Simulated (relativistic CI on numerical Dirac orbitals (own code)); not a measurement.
## Electric-dipole transitions in Rf LX

Computed by Dirac-Coulomb-Breit CI, separate exchange-only KLI orbitals for each configuration, model QED (radiative potential, 1s self-energy scaled to tabulated hydrogen-like ionisation energies), unscaled Slater integrals (own radial code, finite nucleus).

CI space (outside the closed core [Ar] 3d10): 4s²4p⁶4d⁹, 4s²4p⁶4d⁸4f, 4s²4p⁵4d¹⁰, 4s²4p⁵4d⁹4f, 4s4p⁶4d¹⁰, 4s4p⁶4d⁹4f, 4s²4p⁶4d⁸5s, 4s²4p⁶4d⁷4f5s, 4s²4p⁶4d⁸5p, 4s²4p⁵4d⁹5s, 4s²4p⁶4d⁸5f, 4s²4p⁶4d⁷5s5p, 4p⁶4d¹⁰4f, 4s²4p⁵4d⁹5d, 4s4p⁶4d⁹5s, 4s²4p⁶4d⁸6p, 4p⁶4d¹⁰5p, 4p⁶4d⁹4f², 4p⁶4d⁸4f³, 4p⁵4d¹⁰4f², 4p⁵4d⁹4f³, 4p⁶4d⁸4f²5s, 4p⁶4d¹⁰5s, 4p⁵4d¹⁰4f5s, 4p⁶4d⁹5s², 4p⁶4d⁸4f5s², 4p⁵4d¹⁰5s², 4p⁵4d⁹4f5s². Double excitations out of closed p, d and f shells are left out; levels of such configurations are missing from the list, as are those of other unlisted configurations, and high levels can miss mixing partners. These lack a partner that the ground configuration has and come out too high: 4s²4p⁶4d⁸5p, 4s²4p⁵4d⁹5s, 4s²4p⁶4d⁸5f, 4s²4p⁵4d⁹5d, 4s²4p⁶4d⁸6p.

```tsv
λ vac (Å)	Lower	Upper	A (s⁻¹)	log gf	S velocity/length
9.6813	4s²4p⁶4d⁹ ²D5/2 [1]	4s²4p⁶4d⁸5p ²F°7/2 [187]	1.27e+13	0.15	0.93
9.7153	4s²4p⁶4d⁹ ²D3/2 [2]	4s²4p⁶4d⁸5p ²D°3/2 [212]	1.98e+13	0.05	0.93
14.010	4s²4p⁶4d⁹ ²D3/2 [2]	4s²4p⁵4d¹⁰ ²P°1/2 [159]	3.40e+13	0.30	0.97
14.050	4s²4p⁶4d⁸4f ²K°15/2 [54]	4s²4p⁵4d⁹4f ²I13/2 [204]	1.87e+13	0.89	0.89
14.064	4s²4p⁶4d⁸4f ²K°13/2 [37]	4s²4p⁵4d⁹4f ²I11/2 [193]	1.90e+13	0.83	0.90
24.496	4s²4p⁶4d⁹ ²D5/2 [1]	4s²4p⁶4d⁸4f ²P°3/2 [69]	1.31e+13	0.67	0.77
24.802	4s²4p⁶4d⁹ ²D5/2 [1]	4s²4p⁶4d⁸4f ²F°7/2 [68]	1.07e+13	0.90	0.77
24.835	4s²4p⁶4d⁹ ²D5/2 [1]	4s²4p⁶4d⁸4f ²D°5/2 [67]	9.22e+12	0.71	0.69
24.898	4s²4p⁶4d⁹ ²D3/2 [2]	4s²4p⁶4d⁸4f ²F°5/2 [83]	1.06e+13	0.77	0.77
25.208	4s²4p⁶4d⁹ ²D3/2 [2]	4s²4p⁶4d⁸4f ²D°3/2 [82]	8.86e+12	0.53	0.68
28.397	4s²4p⁶4d⁸4f ⁴I°15/2 [15]	4s²4p⁵4d⁹4f ⁴H13/2 [116]	4.20e+12	0.85	0.84
28.429	4s²4p⁶4d⁸4f ²I°13/2 [6]	4s²4p⁵4d⁹4f ²H11/2 [101]	4.35e+12	0.80	0.84
28.488	4s²4p⁶4d⁸4f ⁴F°7/2 [5]	4s²4p⁵4d⁹4f ⁴F5/2 [96]	2.42e+12	0.25	0.86
28.495	4s²4p⁶4d⁸4f ⁴H°13/2 [18]	4s²4p⁵4d⁹4f ⁴G11/2 [118]	3.17e+12	0.67	0.85
28.586	4s²4p⁶4d⁸4f ⁴H°11/2 [9]	4s²4p⁵4d⁹4f ⁴G9/2 [102]	3.75e+12	0.66	0.85
28.689	4s²4p⁶4d⁸4f ⁴G°9/2 [7]	4s²4p⁵4d⁹4f ⁴F7/2 [99]	3.31e+12	0.51	0.86
30.123	4s²4p⁶4d⁸4f ²H°9/2 [12]	4s²4p⁵4d⁹4f ²H9/2 [95]	1.52e+12	0.31	0.92
30.400	4s²4p⁶4d⁸4f ²I°13/2 [6]	4s²4p⁵4d⁹4f ²I13/2 [87]	9.67e+11	0.27	0.96
30.908	4s²4p⁶4d⁹ ²D5/2 [1]	4s²4p⁶4d⁸4f ²F°5/2 [28]	1.15e+12	-0.01	0.63
30.920	4s²4p⁶4d⁹ ²D5/2 [1]	4s²4p⁶4d⁸4f ²F°7/2 [27]	1.12e+12	0.11	0.73
```

Terms are leading LS components. Brackets give the number of a level in order of energy, since labels repeat. The list gives strong lines, with weight on those to low levels, among the lowest 400 of 6322 levels, so that lines to higher ones, which can be the strongest, are missing. Levels whose partners in the same complex of configurations lie outside the list can be far off, and so can their lines. Rates are taken at the computed energies, electric ones in the length gauge. A velocity-to-length ratio far from 1 marks an uncertain rate.

At this charge energies of transitions that change n are usually good to better than 1 %, and those within a shell (Δn = 0) to a few per cent.

LS names give the leading component of a level, which can be under half, so a name can repeat, a term be missing and a line seem to break the LS rules.

The calculation behind this took 5.8 s (wall time) on one thread of Intel Xeon 6975P-C (Granite Rapids). The host was shared with other jobs, which can slow a run.
